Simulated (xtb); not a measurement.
Relaxation of [H9Si4]+ (intended: bonds 9 H–Si, 3 Si–Si; flat 2D drawing taken as the geometry). Method: GFN2-xTB as run in xtb.

```bash
xtb start.xyz --gfn 2 --chrg 1 --uhf 0 --ohess vtight --cycles 600 --iterations 500
```

```xyz
13

Si     0.199911    -2.806278     2.576491
Si     0.075244    -1.068460     0.981362
Si    -0.049424     0.669357    -0.613768
Si    -0.174092     2.407175    -2.208897
H     -0.968837    -3.127333     3.405325
H      1.452920    -3.569623     2.740121
H      1.481300    -1.323565     0.593546
H     -1.328344    -0.813804     1.368496
H     -1.447789     0.923066    -0.228074
H      1.350934     0.415286    -1.000011
H     -0.251140     3.481190    -3.194728
H      1.219619     2.154310    -2.593307
H     -1.560397     2.658696    -1.826530
```

Output:

```
   -------------------------------------------------
          |                Calculation Setup                |
           -------------------------------------------------

          program call               : xtb start.xyz --gfn 2 --chrg 1 --uhf 0 --ohess vtight --cycles 600 --iterations 500
          coordinate file            : start.xyz


           -------------------------------------------------
          |                 G F N 2 - x T B                 |
           -------------------------------------------------

        Reference                      10.1021/acs.jctc.8b01176
      * Hamiltonian:
        H0-scaling (s, p, d)           1.850000    2.230000    2.230000
        zeta-weighting                 0.500000
      * Dispersion:
        s8                             2.700000
        a1                             0.520000
        a2                             5.000000
        s9                             5.000000
      * Repulsion:
        kExp                           1.500000    1.000000
        rExp                           1.000000
      * Coulomb:
        alpha                          2.000000
        third order                    shell-resolved
        anisotropic                    true
        a3                             3.000000
        a5                             4.000000
        cn-shift                       1.200000
        cn-exp                         4.000000
        max-rad                        5.000000


          ...................................................
          :                      SETUP                      :
          :.................................................:
          :  # basis functions                  49          :
          :  # atomic orbitals                  45          :
          :  # shells                           21          :
          :  # electrons                        24          :
          :  max. iterations                   500          :
          :  Hamiltonian                  GFN2-xTB          :
          :  restarted?                      false          :
          :  GBSA solvation                  false          :
          :  PC potential                    false          :
          :  electronic temp.          300.0000000     K    :
          :  accuracy                    1.0000000          :
          :  -> integral cutoff          0.2500000E+02      :
          :  -> integral neglect         0.1000000E-07      :
          :  -> SCF convergence          0.1000000E-05 Eh   :
          :  -> wf. convergence          0.1000000E-03 e    :
          :  Broyden damping             0.4000000          :
          :  net charge                          1          :
          :  unpaired electrons                  0          :
          ...................................................

 iter      E             dE          RMSdq      gap      omega  full diag
   1    -10.7910643 -0.107911E+02  0.175E+01    0.72       0.0  T
   2    -10.3205200  0.470544E+00  0.103E+01    0.77       1.0  T
   3     -5.4336873  0.488683E+01  0.124E+01    1.06       1.0  T
   4    -10.0613579 -0.462767E+01  0.755E+00    0.36       1.0  T
   5    -10.2552338 -0.193876E+00  0.701E+00    0.47       1.0  T
   6    -10.6301814 -0.374948E+00  0.536E+00    0.13       1.0  T
   7    -10.8944671 -0.264286E+00  0.952E+00    0.36       1.0  T
   8    -10.8992713 -0.480419E-02  0.877E+00    0.27       1.0  T
   9    -10.8963740  0.289729E-02  0.920E+00    0.24       1.0  T
  10    -10.7662179  0.130156E+00  0.532E+00    0.08       1.0  T
  11    -10.9175067 -0.151289E+00  0.370E+00    0.00       1.0  T
  12    -10.5775722  0.339935E+00  0.751E+00    0.50       1.0  T
  13    -10.5732700  0.430212E-02  0.763E+00    0.54       1.0  T
  14    -10.5756955 -0.242543E-02  0.763E+00    0.52       1.0  T
  15    -10.6432097 -0.675142E-01  0.756E+00    0.27       1.0  T
  16    -10.7624114 -0.119202E+00  0.654E+00    0.09       1.0  T
  17    -10.7735899 -0.111785E-01  0.633E+00    0.09       1.0  T
  18    -10.9609078 -0.187318E+00  0.206E+00    0.02       1.0  T
  19    -10.8615254  0.993824E-01  0.449E+00    0.04       1.0  T
  20    -10.9515952 -0.900697E-01  0.241E+00    0.01       1.0  T
  21    -10.9577388 -0.614361E-02  0.214E+00    0.01       1.0  T
  22    -10.9639477 -0.620888E-02  0.181E+00    0.02       1.0  T
  23    -10.9767812 -0.128335E-01  0.956E-01    0.09       1.0  T
  24    -10.9736701  0.311111E-02  0.114E+00    0.10       1.0  T
  25    -10.9713815  0.228855E-02  0.131E+00    0.11       1.0  T
  26    -10.9745356 -0.315415E-02  0.106E+00    0.10       1.0  T
  27    -10.9791116 -0.457598E-02  0.689E-01    0.08       1.0  T
  28    -10.9816799 -0.256829E-02  0.311E-01    0.07       1.0  T
  29    -10.9819377 -0.257756E-03  0.249E-01    0.07       1.0  T
  30    -10.9823000 -0.362297E-03  0.795E-02    0.06       1.0  T
  31    -10.9823212 -0.211816E-04  0.509E-02    0.06       1.0  T
[...]
                xx          xy          yy          xz          yz          zz
 q only:      -12.652      -0.047       9.094      -0.057     -18.978       3.558
  q+dip:      -12.938      -0.337      10.260      -0.729     -21.213       2.678
   full:      -12.944      -0.204       8.182       0.279     -19.083       4.762

           -------------------------------------------------
          |                Geometry Summary                 |
           -------------------------------------------------

      molecular mass/u    :      121.4134616
   center of mass at/Å    :       -0.0023705      -0.0871211       0.0674418
  moments of inertia/u·Å² :        0.5948713E+02   0.6554160E+03   0.6930892E+03
rotational constants/cm⁻¹ :        0.2833828E+00   0.2572051E-01   0.2432246E-01

 * 11 selected distances

     #   Z          #   Z                                           value/Å
     1  14 Si       2  14 Si                                      2.3446220 (max)
     3  14 Si       4  14 Si                                      2.3444317
     1  14 Si       5   1 H                                       1.4689275
     1  14 Si       6   1 H                                       1.4690230
     2  14 Si       7   1 H                                       1.4776568
     2  14 Si       8   1 H                                       1.4776365
     3  14 Si       9   1 H                                       1.4731459
     3  14 Si      10   1 H                                       1.4732407
     4  14 Si      11   1 H                                       1.4589486 (min)
     4  14 Si      12   1 H                                       1.4629510
     4  14 Si      13   1 H                                       1.4629897

 * 2 distinct bonds (by element types)

   Z      Z             #   av. dist./Å        max./Å        min./Å
   1 H   14 Si          9     1.4693911     1.4776568     1.4589486
  14 Si  14 Si          2     2.3445268     2.3446220     2.3444317

           -------------------------------------------------
          |               Frequency Printout                |
           -------------------------------------------------
 projected vibrational frequencies (cm⁻¹)
eigval :       -0.00    -0.00    -0.00    -0.00     0.00     0.00
eigval :       20.75    28.10    51.48    52.60    94.69   236.05
eigval :      270.97   322.16   328.04   389.71   434.57   441.55
eigval :      467.94   486.70   548.01   569.34   577.34   650.43
eigval :      749.94   770.10   772.58   790.39   829.22   859.27
eigval :     2126.26  2133.48  2164.60  2173.64  2217.89  2262.65
eigval :     2267.40  2274.34  2305.26
 reduced masses (amu)
   1: 24.68   2: 24.74   3: 24.44   4: 25.89   5: 25.41   6: 19.15   7: 21.94   8:  2.28
   9: 23.30  10:  2.26  11: 24.61  12:  2.70  13:  3.45  14:  5.64  15: 23.88  16: 25.78
  17: 25.15  18:  7.01  19:  5.58  20:  4.47  21:  2.76  22:  1.55  23:  4.67  24:  3.39
  25:  2.77  26:  1.86  27:  1.88  28:  2.05  29:  2.01  30:  2.17  31:  2.06  32:  1.61
  33:  2.07  34:  1.66  35:  2.12  36:  1.69  37:  1.43  38:  2.15  39:  1.99
 IR intensities (km·mol⁻¹)
   1:  1.38   2:  1.03   3:  7.09   4:  8.33   5:  6.77   6:  2.95   7:  0.71   8:  0.01
   9:  0.22  10:  1.17  11:  0.62  12: 11.57  13: 18.98  14: 10.99  15: 15.20  16:  6.93
  17:  8.29  18: 44.05  19: 15.05  20:104.41  21:  2.37  22:  1.31  23:799.28  24: 40.73
  25:579.76  26:114.78  27: 54.42  28:407.56  29: 89.55  30:240.33  31: 81.89  32: 42.58
  33:305.10  34:126.31  35:316.38  36: 33.57  37:107.03  38:382.33  39:237.51
 Raman intensities (Ä⁴*amu⁻¹)
   1:  0.00   2:  0.00   3:  0.00   4:  0.00   5:  0.00   6:  0.00   7:  0.00   8:  0.00
   9:  0.00  10:  0.00  11:  0.00  12:  0.00  13:  0.00  14:  0.00  15:  0.00  16:  0.00
Molecule has the following symmetry elements: (sigma)
It seems to be the Cs point group
  17:  0.00  18:  0.00  19:  0.00  20:  0.00  21:  0.00  22:  0.00  23:  0.00  24:  0.00
  25:  0.00  26:  0.00  27:  0.00  28:  0.00  29:  0.00  30:  0.00  31:  0.00  32:  0.00
  33:  0.00  34:  0.00  35:  0.00  36:  0.00  37:  0.00  38:  0.00  39:  0.00
 output can be read by thermo (or use thermo option).
 writing <g98.out> molden fake output.
 recommended (thermochemical) frequency scaling factor: 1.0
           -------------------------------------------------
          |             Thermodynamic Functions             |
           -------------------------------------------------

cs  symmetry found (for desy threshold:  0.10E+00) used in thermo

          ...................................................
          :                      SETUP                      :
          :.................................................:
          :  # frequencies                          33      :
          :  # imaginary freq.                       0      :
          :  linear?                             false      :
          :  only rotor calc.                    false      :
          :  symmetry                               cs      :
          :  rotational number                       1      :
          :  scaling factor                  1.0000000      :
          :  rotor cutoff                   50.0000000 cm⁻¹ :
          :  imag. cutoff                  -20.0000000 cm⁻¹ :
          :.................................................:

    mode    ω/cm⁻¹     T·S(HO)/kcal·mol⁻¹    T·S(FR)/kcal·mol⁻¹   T·S(vib)
   ------------------------------------------------------------------------
       1     20.75    -1.95618 (  2.88%)    -1.31657 ( 97.12%)    -1.33500
       2     28.10    -1.77678 (  9.07%)    -1.22690 ( 90.93%)    -1.27677
       3     51.48    -1.41913 ( 52.91%)    -1.04771 ( 47.09%)    -1.24423
       4     52.60    -1.40646 ( 55.05%)    -1.04135 ( 44.95%)    -1.24233
       5     94.69    -1.06166 ( 92.79%)    -0.86727 (  7.21%)    -1.04764
       6    236.05    -0.54634 ( 99.80%)    -0.59673 (  0.20%)    -0.54644
       7    270.97    -0.47407 ( 99.88%)    -0.55587 (  0.12%)    -0.47416
   ------------------------------------------------------------------------

   temp. (K)  partition function   enthalpy   heat capacity  entropy
                                   cal/mol     cal/K/mol   cal/K/mol   J/K/mol
 298.15  VIB  0.406E+05             5296.608     28.926     33.910
         ROT  0.397E+06              888.752      2.981     28.601
         INT  0.161E+11             6185.360     31.907     62.511
         TR   0.129E+28             1481.254      4.968     40.278
         TOT                        7666.6139    36.8751   102.7887   430.0678

       T/K    H(0)-H(T)+PV         H(T)/Eh          T*S/Eh         G(T)/Eh
   ------------------------------------------------------------------------
    298.15    0.122175E-01    0.820831E-01    0.488382E-01    0.332448E-01
   ------------------------------------------------------------------------

         :::::::::::::::::::::::::::::::::::::::::::::::::::::
         ::                  THERMODYNAMIC                  ::
         :::::::::::::::::::::::::::::::::::::::::::::::::::::
         :: total free energy         -11.016240032628 Eh   ::
         ::.................................................::
         :: total energy              -11.049484867071 Eh   ::
         :: zero point energy           0.069865524872 Eh   ::
         :: G(RRHO) w/o ZPVE           -0.036620690429 Eh   ::
         :: G(RRHO) contrib.            0.033244834442 Eh   ::
         :::::::::::::::::::::::::::::::::::::::::::::::::::::

optimized geometry written to: xtbopt.xyz


           -------------------------------------------------
          | TOTAL ENERGY              -11.049484867071 Eh   |
          | TOTAL ENTHALPY            -10.967401815344 Eh   |
          | TOTAL FREE ENERGY         -11.016240032628 Eh   |
          | GRADIENT NORM               0.000080268993 Eh/α |
          | HOMO-LUMO GAP               1.388125155730 eV   |
           -------------------------------------------------
```

Outcome: the intended bonds are there; minimum. The run left the plane of its flat start without a push: numerical noise or an electronic solution of lower symmetry broke it. Bonds are judged by distance (1.2 times the sum of covalent radii, 1.32 for bridging hydrogen, 1.5 where pieces are held stiffly; atoms across a flat four-ring of two O, N, S or halogen bridges, and doubly bridged s-block atoms, are not joined).
